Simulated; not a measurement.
`CS[SiH2][SiH2]N` + `[OH][SnH3]` → `N[SiH2][O][SnH3]` + `CS[SiH3]`  (cleavage of the Si–Si bond)

Program: an electronic-structure code. Geometries: PBE0-D4/def2-TZVP. ΔE: electronic, gas phase. CCSD(T)/CBS is the MP2 limit (def2-TZVPP, def2-QZVPP) plus CCSD(T) − MP2 in def2-TZVPP, frozen cores. Functionals use def2-TZVPP. Elements past krypton have def2 core potentials. For Sn outer-core shells are correlated without core-valence functions, which leaves a few kJ/mol of doubt a bond. One conformer a species, not always the lowest.

`CS[SiH2][SiH2]N`:

Cartesian coordinates in Å:
```
C 0.520 -1.229 -1.756
S 0.703 0.576 -1.817
Si -0.948 1.143 -0.576
Si -0.585 0.232 1.553
N 1.103 0.416 1.798
H 1.325 -1.648 -2.359
H 0.611 -1.605 -0.736
H -0.436 -1.539 -2.179
H -2.235 0.685 -1.174
H -0.919 2.629 -0.566
H -1.354 0.949 2.609
H -1.078 -1.182 1.582
H 1.712 0.473 0.996
H 1.581 0.099 2.624
```

`[OH][SnH3]`:

Cartesian coordinates in Å:
```
O -0.439 -1.314 0.578
Sn -0.006 0.398 -0.294
H 0.176 -1.550 1.275
H 1.554 0.277 -0.981
H -0.057 1.635 0.885
H -1.228 0.555 -1.463
```

`N[SiH2][O][SnH3]`:

```xyz
11

N    -0.463    1.215    1.023
Si   -0.851   -0.463    1.002
O    -0.366   -1.153   -0.390
Sn    1.027   -0.452   -1.595
H    -1.072    1.909    0.624
H     0.091    1.599    1.770
H    -0.138   -1.043    2.173
H    -2.316   -0.692    1.112
H     2.411   -0.096   -0.667
H     0.391    0.920   -2.381
H     1.285   -1.746   -2.671
```

`CS[SiH3]`:

```xyz
9

C    -1.057    0.841   -0.705
S    -1.043   -0.197    0.785
Si    0.982   -0.836    0.733
H    -0.354    1.670   -0.613
H    -2.065    1.243   -0.800
H    -0.826    0.255   -1.595
H     1.174   -1.715    1.912
H     1.912    0.324    0.802
H     1.276   -1.585   -0.519
```

CCSD(T)/CBS gives -31.7 kcal/mol.

**Question.** Another level gave -32.1 kcal/mol. Which?
A. PBE-D4/def2-TZVPP
B. r2SCAN/def2-TZVPP
C. ωB97M-V/def2-TZVPP
D. PBE0-D4/def2-TZVPP

**Answer.** C. ωB97M-V -32.1, PBE-D4 -24.9, PBE0-D4 -27.0, r2SCAN -30.3 kcal/mol.

Largest T1 diagnostic among the species: 0.014.

The D4 term adds +1.1 kcal/mol with B3LYP and +0.7 kcal/mol with PBE0; it sums over pairs of atoms, weighted by their polarisabilities, and B3LYP, whose exchange is more repulsive, gets the larger term. From PBE to PBE0 (25 % exact exchange), in def2-TZVPP and without D4, ΔE moves by −2.1 kcal/mol.

B3LYP here is the variant with VWN-RPA as its local correlation; programs differ in this.

CCSD(T)/CBS has its own doubt, a few kJ/mol and more with outer-core shells, so smaller differences from it don't rank the levels.

Wall-clock times of runs on species here (6 to 14 atoms): PBE0-D4/def2-TZVPP single point (4 runs), 0.8 to 2.5 s each on 2 to 4 threads, plus one NVIDIA H100 GPU for one of the runs; B97M-V/def2-TZVPP single point (2 runs), 2.5 to 4.4 s each on 4 threads; wB97M-V/def2-TZVPP single point (4 runs), 3.2 to 10 s each on 2 to 4 threads, plus one NVIDIA H100 GPU for one of the runs; CCSD(T)/def2-TZVPP single point (4 runs), 9 s to 2.7 min each on 2 to 4 threads, plus one NVIDIA H100 GPU for one of the runs; PBE0-D4/def2-TZVP vibrational analysis (2 runs), 21 to 39 s each on 4 threads; CCSD(T)/def2-QZVPP single point, 1.9 min on 4 threads. They ran on various AMD EPYC and Arm Neoverse processors. The hosts and some GPUs were shared, so the times are rough. The program was a development build.
